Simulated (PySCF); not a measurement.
**Rf⁹⁸⁺ (rutherfordium, charge +98): Hartree-Fock from Schrödinger to Dirac-Coulomb**

Occupied: 1s1/2, 2s1/2, 2p1/2. Hartree-Fock calculated with PySCF 2.14 in an uncontracted even-tempered set (18 s from 36 bohr⁻², ratio 2.3; 16 p from 43 bohr⁻², ratio 2.3), Gaussian nucleus throughout. NR is non-relativistic, sf-X2C the spin-free one-electron X2C Hamiltonian, X2C adds the bare one-electron spin-orbit term, X2C-SNSO screens it by Boettger's factors, DC is four-component Dirac-Coulomb, and the Gaunt term is added at first order (total energies over the DC spinors, levels after relaxing the spinors in that mean field). QED terms are absent. Levels marked empty are virtual spinors of this ion.

```tsv
Hamiltonian	E (hartree)	E − E(DC) (hartree)	CPU seconds
X2C	-19414.7218	7.8168	0.58
X2C-SNSO	-19402.3495	20.1891	0.58
DC	-19422.5386	0.0000	23
DC+Gaunt	-19387.8679	34.6707	41
```

```tsv
level (eV)	X2C	X2C-SNSO	DC	DC+Gaunt
1s1/2	-171437.6	-171447.5	-171701.2	-171022.0
2s1/2	-43259.6	-43262.5	-43307.6	-43226.9
2p1/2	-42918.1	-42751.6	-42819.9	-42657.3
2p3/2 (empty)	-34615.1	-34647.9	-34658.9	-34597.5
3s1/2 (empty)	-17802.6	-17803.2	-17815.0	-17792.9
```

Weight of the small component: 1s1/2 0.171, 2s1/2 0.0431, 2p1/2 0.0432, 2p3/2 0.0349, 3s1/2 0.0176.

Koopmans' value for the highest occupied level at DC+Gaunt: 42657.3 eV, against an ionisation energy of 42700 ± 500 eV (theoretical estimate listed by NIST; NIST Atomic Spectra Database, ionization energies); the former lacks relaxation, correlation, QED and recoil.

The whole ladder took 71 s of wall time on 1 thread of Intel(R) Xeon(R) Platinum 8375C CPU @ 2.90GHz (shared host), launched as `OMP_NUM_THREADS=1 python relrun2.py TASK.json OUT` (a driver that calls PySCF for each Hamiltonian).

Dirac-Coulomb iterations, started from the X2C spinors:

```
with_ssss True, with_gaunt False, with_breit False
light speed = 137.03599967994
init E= -19050.4136400768
cycle= 1 E= -19422.5319910331  delta_E= -372  |g|=  9.8  |ddm|= 0.194
cycle= 2 E= -19422.5385810233  delta_E= -0.00659  |g|= 0.0549  |ddm|= 0.00299
cycle= 3 E= -19422.538581529  delta_E= -5.06e-07  |g|= 0.000491  |ddm|= 5.34e-05
cycle= 4 E= -19422.5385815291  delta_E= -1.06e-10  |g|= 5e-06  |ddm|= 4.55e-07
```
